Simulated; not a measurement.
Reactions of C2H7GaSe, SMILES `[CH3][GaH][Se]C`.

Gas-phase electronic energies from the program, PBE0-D4/def2-TZVP geometries. CCSD(T)/CBS adds triple-zeta CCSD(T) − MP2 to the extrapolated MP2 energy (def2 sets, frozen cores). This one scheme is used for every species. DFT in def2-TZVPP. B3LYP here is the variant with VWN-RPA as its local correlation; programs differ in this. def2 core potentials past Kr. For As, Ga, Ge, Se, Sn outer-core shells are correlated without core-valence functions, which leaves a few kJ/mol of doubt a bond. Scalar relativity is left out up to krypton. One conformer a species, not always the lowest.

```
                                                                       reaction  B2PLYP (kJ/mol)  ωB97M-V (kJ/mol)  B3LYP-D4 (kJ/mol)  PBE0-D4 (kJ/mol)  CCSD(T)/CBS(def2) (kJ/mol)
              `[CH3][GaH][Se]C` + `N#C[SiH3]` → `C[Se]C#N` + `[CH3][GaH][SiH3]`              160               160                156               148                         165
    `[CH3][GaH][Se]C` + `C[O][SnH2][SH]` → `C[O][SnH2][Se]C` + `[CH3][GaH][SH]`              -11               -13                -13               -13                         -14
            `[CH3][GaH][Se]C` + `S[S][GeH3]` → `[CH3][GaH][S]S` + `C[Se][GeH3]`                3                 2                  2                 2                           3
                           `[CH3][GaH][Se]C` + H–F → `[CH3][GaH][F]` + `C[SeH]`               -1                 3                  5                15                          16
                     `[CH3][GaH][Se]C` + `NC=[Se]` → `CNC=[Se]` + `C[Se][GaH2]`               49                48                 47                47                          51
                   `[CH3][GaH][Se]C` + `[AsH3]` → `C[Se][AsH2]` + `[CH3][GaH2]`               83                81                 81                82                          88
`[CH3][GaH][Se]C` + `O=C=[N][GaH][Cl]` → `[CH3][GaH][N]=C=O` + `C[Se][GaH][Cl]`              -11               -10                -11               -10                         -10
                  `[CH3][GaH][Se]C` + `N=CCF` → `C[Se]C=N` + `[CH3][GaH][CH2]F`              145               146                144               148                         149
          `[CH3][GaH][Se]C` + `[CH3][AlH2]` → `[CH3][AlH][Se]C` + `[CH3][GaH2]`               -7               -10                 -5                -9                          -7
                     `[CH3][GaH][Se]C` + `B1CO1` → `C[Se]B1CO1` + `[CH3][GaH2]`               54                53                 56                51                          57
```

Largest T1 diagnostic: 0.017, for `NC=[Se]`.

Wall-clock times of runs on species here (2 to 13 atoms): PBE0-D4/def2-TZVPP single point (29 runs), 0.15 to 11 s each on 2 to 4 threads, plus one NVIDIA H100 GPU for one of the runs; B97M-V/def2-TZVPP single point (23 runs), 0.45 to 19 s each on 2 to 4 threads; PBE0-D4/def2-TZVP relaxation (29 runs), 0.76 s to 2.2 min each on 2 to 4 threads, plus one NVIDIA H100 GPU for 3 of the runs; PBE0-D4/def2-TZVP vibrational analysis (23 runs), 1.2 s to 3.6 min each on 2 to 4 threads, plus one NVIDIA H100 GPU for one of the runs. They ran on various AMD EPYC, Arm Neoverse and Intel Xeon processors (where recorded). Some hosts and some GPUs were shared with other jobs. The program was a development build.
